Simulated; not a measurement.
Basis sets compared for Ti(OiPr)2Cl2 (C6H14Cl2O2Ti). Charge 0, multiplicity 1. Geometry PBE-D4/def2-SVP. The program on 2 threads of AMD EPYC 7R13 on a shared host and a share (18 GiB) of an NVIDIA H100 80GB HBM3; times are rough, and most runs start from earlier orbitals.

```xyz
25

Ti   -1.167    1.042   -0.347
O    -0.227    0.139   -1.528
C     1.011   -0.098   -2.188
C     2.170    0.204   -1.235
C     1.049    0.739   -3.466
H     1.025   -1.182   -2.453
H     2.156    1.276   -0.945
H     3.141   -0.016   -1.721
H     2.095   -0.408   -0.314
H     0.193    0.487   -4.123
H     0.988    1.818   -3.213
H     1.988    0.556   -4.026
O    -0.624    0.621    1.272
C    -0.535   -0.328    2.328
C    -0.456   -1.741    1.746
C    -1.726   -0.128    3.264
H     0.411   -0.102    2.875
H    -1.382   -1.972    1.179
H    -0.343   -2.490    2.555
H     0.408   -1.839    1.058
H    -1.741    0.906    3.660
H    -2.673   -0.305    2.715
H    -1.672   -0.831    4.120
Cl   -3.309    0.446   -0.494
Cl   -0.779    3.205   -0.720
```

Single mean-field runs in def2-TZVP are fitted with def2-universal-jkfit.

Binding counts from free atoms (Ti triplet, O triplet, C triplet, H doublet, Cl doublet) in the same basis, without a counterpoise term.

```tsv
level	functions	energy (Eh)	HOMO (eV)	LUMO (eV)	binding per atom (eV)	wall time
HF/STO-3G	90	-2129.7147	-9.46	6.99	4.07	4.2 s
PBE-D4/def2-SVP	249	-2155.9240	-6.76	-2.86	4.38	4.8 s
PBE0-D4/def2-SVP	249	-2156.0397	-8.27	-2.15	4.26	4.6 s
```

Question: Estimate the rows for HF/def2-TZVP (with forces), PBE-D4/def2-TZVP, PBE0-D4/def2-TZVP.

Answer: 
```tsv
level	functions	energy (Eh)	HOMO (eV)	LUMO (eV)	binding per atom (eV)	wall time
HF/def2-TZVP (with forces)	451	-2152.9055	-11.86	1.85	3.02	3.6 s
PBE-D4/def2-TZVP	451	-2156.7826	-6.91	-2.98	–	4.7 s
PBE0-D4/def2-TZVP	451	-2156.8889	-8.35	-2.15	4.21	4.5 s
```
